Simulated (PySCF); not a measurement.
CHO, charge +1, singlet, at a GFN2-xTB geometry (a state made from the parent by changing its charge); CASCI(4,4)+NEVPT2/STO-3G run with PySCF.

Input for PySCF:
```python
from pyscf import gto, scf, mcscf, mrpt
import numpy

mol = gto.M(
    atom='''
C    -0.000000   -0.000000   -0.508460
O     0.000000    0.000000    0.582126
H    -0.000000   -0.000000   -1.606252
''',
    basis='sto-3g',
    charge=1,
    spin=0,
    verbose=4,
)

mf = scf.RHF(mol)
mf.kernel()
mc = mcscf.CASCI(mf, 4, 4)
mc.fix_spin_(ss=0.0)
mc.kernel()
occ = numpy.linalg.eigvalsh(mc.fcisolver.make_rdm1(mc.ci, mc.ncas, mc.nelecas))[::-1]
ss = mc.fcisolver.spin_square(mc.ci, mc.ncas, mc.nelecas)[0]
print('natural occupations', occ.round(4), ' <S^2>', round(ss, 4))
e2 = mrpt.NEVPT(mc).kernel()
print('E(NEVPT2) = %.10f' % (mc.e_tot + e2))
```

The log (banner, timings and long lists left out):

```
PySCF version 2.14.0

[INPUT] verbose = 4
[INPUT] num. atoms = 3
[INPUT] num. electrons = 14
[INPUT] charge = 1
[INPUT] spin (= nelec alpha-beta = 2S) = 0
[INPUT] symmetry False subgroup None
[INPUT] Mole.unit = angstrom
[INPUT] Symbol           X                Y                Z      unit          X                Y                Z       unit  Magmom
[INPUT]  1 C      0.000000000000   0.000000000000  -0.508460000000 AA    0.000000000000   0.000000000000  -0.960850145296 Bohr   0.0
[INPUT]  2 O      0.000000000000   0.000000000000   0.582126000000 AA    0.000000000000   0.000000000000   1.100058709989 Bohr   0.0
[INPUT]  3 H      0.000000000000   0.000000000000  -1.606252000000 AA    0.000000000000   0.000000000000  -3.035376367035 Bohr   0.0

nuclear repulsion = 28.1174220501371
number of shells = 7
number of NR pGTOs = 33
number of NR cGTOs = 11
basis = sto-3g
ecp = {}

******** <class 'pyscf.scf.hf.RHF'> ********
method = RHF
initial guess = minao
damping factor = 0
level_shift factor = 0
DIIS = <class 'pyscf.scf.diis.CDIIS'>
diis_start_cycle = 1
diis_space = 8
diis_damp = 0
SCF conv_tol = 1e-09
SCF conv_tol_grad = None
SCF max_cycles = 50
direct_scf = True
direct_scf_tol = 1e-13
Set gradient conv threshold to 3.16228e-05
Initial guess from minao.
init E= -112.169523811068
  HOMO = -0.541553197321962  LUMO = 0.173504533121215  gap/eV = 19.45771
cycle= 1 E= -111.381886938264  delta_E= 0.788  |g|= 0.616  |ddm|= 2.32
  HOMO = -0.920828996287714  LUMO = -0.154432026193427  gap/eV = 20.85472
cycle= 2 E= -111.420936589782  delta_E= -0.039  |g|= 0.571  |ddm|= 1.08
  HOMO = -1.00434759212986  LUMO = -0.14991352816351  gap/eV = 23.25034
cycle= 3 E= -111.496598904996  delta_E= -0.0757  |g|= 0.0322  |ddm|= 0.494
  HOMO = -0.998880615025506  LUMO = -0.132106905501095  gap/eV = 23.58611
cycle= 4 E= -111.497074617517  delta_E= -0.000476  |g|= 0.00768  |ddm|= 0.0652
  HOMO = -0.998293386237341  LUMO = -0.134396442233677  gap/eV = 23.50783
cycle= 5 E= -111.497100115707  delta_E= -2.55e-05  |g|= 0.00154  |ddm|= 0.0187
  HOMO = -0.998788072072198  LUMO = -0.133878786098021  gap/eV = 23.53538
cycle= 6 E= -111.497100929904  delta_E= -8.14e-07  |g|= 8.42e-05  |ddm|= 0.00359
  HOMO = -0.998740097179695  LUMO = -0.133853673383397  gap/eV = 23.53476
cycle= 7 E= -111.497100932478  delta_E= -2.57e-09  |g|= 4.52e-06  |ddm|= 0.00017
  HOMO = -0.998740185643283  LUMO = -0.133855480104025  gap/eV = 23.53471
cycle= 8 E= -111.497100932486  delta_E= -7.84e-12  |g|= 8.85e-07  |ddm|= 1.29e-05
  HOMO = -0.998740706129082  LUMO = -0.133855249066771  gap/eV = 23.53473
Extra cycle  E= -111.497100932486  delta_E= -1.42e-13  |g|= 5.12e-07  |ddm|= 1.29e-06
converged SCF energy = -111.497100932486

******** <class 'pyscf.mcscf.casci.CASCI'> ********
CAS (2e+2e, 4o), ncore = 5, nvir = 2
natorb = False
canonicalization = True
sorting_mo_energy = False
******** <class 'pyscf.fci.addons.SpinPenaltyFCISolver'> ********
max. cycles = 200
conv_tol = 1e-08
davidson only = True
linear dependence = 1e-12
level shift = 0.001
max iter space = 12
nroots = 1
pspace_size = 400
spin = None
Density matrix diagonal elements [1.93466325 1.93466325 0.06533675 0.06533675]
CASCI converged
CASCI E = -111.589758306303  E(CI) = -7.67057408709337  S^2 = 0.0000000
natural occupations [1.9349 1.9349 0.0651 0.0651]  <S^2> 0.0

******** <class 'pyscf.mrpt.nevpt2.NEVPT'> ********
NEVPT2 (2e+2e, 4o), ncore = 5, nvir = 2
root = 0
Natural occ [1.93487946 1.93487946 0.06512054 0.06512054]
Natural orbital (expansion on meta-Lowdin AOs) in CAS space
               #1        #2        #3        #4
0 C 1s          -0.00000   0.00000  -0.00000  -0.00000
0 C 2s           0.00000  -0.00000   0.00000   0.00000
0 C 2px          0.32537   0.51115   0.79545  -0.01119
0 C 2py         -0.51115   0.32537   0.01119   0.79545
0 C 2pz         -0.00000   0.00000   0.00000   0.00000
1 O 1s           0.00000  -0.00000  -0.00000   0.00000
1 O 2s          -0.00000   0.00000   0.00000  -0.00000
1 O 2px          0.42718   0.67110  -0.60586   0.00852
1 O 2py         -0.67110   0.42718  -0.00852  -0.60586
1 O 2pz         -0.00000   0.00000   0.00000  -0.00000
2 H 1s           0.00000  -0.00000  -0.00000  -0.00000
<CAS-nat-orb|mo-hf>  6      6        0.90932365
<CAS-nat-orb|mo-hf>  6      7       -0.41595056
<CAS-nat-orb|mo-hf>  7      6        0.41595056
<CAS-nat-orb|mo-hf>  7      7        0.90932365
<CAS-nat-orb|mo-hf>  8      9        0.94804648
<CAS-nat-orb|mo-hf>  9      8        0.94804648
Sr    (-1)',   E = -0.00000000000000
Si    (+1)',   E = -0.00000000000000
Sijrs (0)  ,   E = -0.01546413880624
Sijr  (+1) ,   E = -0.00000000000000
Srsi  (-1) ,   E = -0.00000000000000
Srs   (-2) ,   E = -0.00048549007445
Sij   (+2) ,   E = -0.00379764250947
Sir   (0)' ,   E = -0.03131766629911
Nevpt2 Energy = -0.051064937689269
E(NEVPT2) = -111.6408232440
```
